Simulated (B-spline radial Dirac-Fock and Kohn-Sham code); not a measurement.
## Compton profile of Fr⁷²⁺

System: francium as Fr⁷²⁺ in the configuration [Ne] 3s2 3p3.

Input of the calculation (task.json; shells as n, l, electrons):

```json
{"items": [{
  "Z": 87,
  "q": 72,
  "cfg": [[1, 0, 2], [2, 0, 2], [2, 1, 6], [3, 0, 2], [3, 1, 3]],
  "A": 223,
  "rrms": 5.6951,
  "do": ["scatter"],
  "s": [0.0, 0.05, 0.1, 0.15, 0.2, 0.25, 0.3, 0.35, 0.4, 0.45, 0.5, 0.6, 0.7, 0.8, 0.9, 1.0, 1.1, 1.2, 1.4, 1.6, 1.8, 2.0, 2.5, 3.0, 3.5, 4.0, 5.0, 6.0],
  "pz": [0, 0.1, 0.2, 0.3, 0.4, 0.5, 0.6, 0.8, 1.0, 1.2, 1.4, 1.6, 1.8, 2.0, 2.5, 3.0, 4.0, 5.0, 7.0, 10.0, 15.0, 20.0, 30.0, 40.0, 60.0, 100.0],
  "hv_scatter": [1000, 5000, 8047.8, 30000, 50000, 200000, 500000, 1000000]
}]}
```

Launch: `python xray_run.py task.json out`

Calculated with a radial B-spline solver, using the impulse approximation on relativistic Hartree-Fock (Dirac-Fock) wave functions, averaged over the configuration. pz is in atomic units of momentum; subshell profiles are per electron, for a selection of subshells; open shells are spread over both j values by their weights.

| pz | J total | J 1s1/2 | J 2s1/2 | J 3s1/2 | J 3p3/2 |
| --- | --- | --- | --- | --- | --- |
| 0 | 0.3838 | 0.00809 | 0.0284 | 0.0568 | 0.0361 |
| 0.8 | 0.3825 | 0.00809 | 0.0284 | 0.0562 | 0.0361 |
| 1 | 0.3817 | 0.00809 | 0.0283 | 0.0559 | 0.0361 |
| 1.2 | 0.3808 | 0.00809 | 0.0283 | 0.0555 | 0.0361 |
| 1.4 | 0.3798 | 0.00808 | 0.0282 | 0.0550 | 0.0361 |
| 1.6 | 0.3786 | 0.00808 | 0.0282 | 0.0545 | 0.0361 |
| 1.8 | 0.3772 | 0.00808 | 0.0281 | 0.0539 | 0.0361 |
| 2 | 0.3757 | 0.00808 | 0.0280 | 0.0532 | 0.0361 |
| 2.5 | 0.3713 | 0.00807 | 0.0278 | 0.0513 | 0.0360 |
| 3 | 0.3660 | 0.00807 | 0.0276 | 0.0491 | 0.0359 |
| 4 | 0.3530 | 0.00805 | 0.0269 | 0.0438 | 0.0355 |
| 5 | 0.3373 | 0.00803 | 0.0261 | 0.0379 | 0.0347 |
| 7 | 0.3005 | 0.00797 | 0.0241 | 0.0260 | 0.0316 |
| 10 | 0.2425 | 0.00784 | 0.0204 | 0.0127 | 0.0237 |
| 15 | 0.1672 | 0.00754 | 0.0137 | 0.00544 | 0.00975 |
| 20 | 0.1230 | 0.00715 | 0.00804 | 0.00513 | 0.00324 |
| 30 | 0.07134 | 0.00619 | 0.00217 | 0.00229 | 0.00195 |
| 40 | 0.04078 | 0.00514 | 0.000825 | 0.000501 | 0.00141 |
| 60 | 0.01537 | 0.00325 | 0.000690 | 0.000176 | 0.000346 |
| 100 | 0.003761 | 0.00117 | 0.000298 | 8.65e-05 | 2.26e-05 |

J(0) = 0.3838. The 3s1/2 subshell gives the largest part, 30 %.

Mean momentum ⟨p⟩ by subshell (a.u.): 1s1/2 100, 2s1/2 36.3, 2p1/2 47.1, 2p3/2 39.2, 3s1/2 19.9, 3p1/2 23.4, 3p3/2 21.2.
